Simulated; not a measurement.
Fm75+, 25 electrons, occupied as [Ar] 3d7 (the NIST ground configuration). All-electron calculation, scalar-relativistic Kohn-Sham, exchange-only LDA, spin-polarised, spherical densities, point nucleus; open shells are filled with parallel spins first (spin-orbit coupling, left out, can overturn this in heavy ions). Program: a radial shooting solver on a logarithmic mesh with Libxc functionals.

Unscreened Slater integrals over Kohn-Sham orbitals (hartree). They are taken over the spin-up orbitals.

integral,value
"F0(3d,3d)",7.6385
"F2(3d,3d)",3.9397
"F4(3d,3d)",2.5466
"F0(3d,3p)",7.1444
"F2(3d,3p)",3.4289
"G1(3d,3p)",3.6900
"G3(3d,3p)",2.4632
"F0(3d,3s)",7.2970
"G2(3d,3s)",3.1046
"F0(3p,3p)",6.8705
"F2(3p,3p)",3.4110
"F0(3p,3s)",6.9819
"G1(3p,3s)",4.5465
"F0(3s,3s)",7.1157

Derived for the open shells (J is the average intra-shell exchange parameter used in DFT+U). 3d: Racah B = F2/49 - 5 F4/441 = 0.05153 hartree, C = 35 F4/441 = 0.2021 hartree, C/B = 3.92, F4/F2 = 0.646, J = (F2 + F4)/14 = 0.4633 hartree.

Timing: the run behind this took 0.15 s of wall time on one thread (processor not recorded).
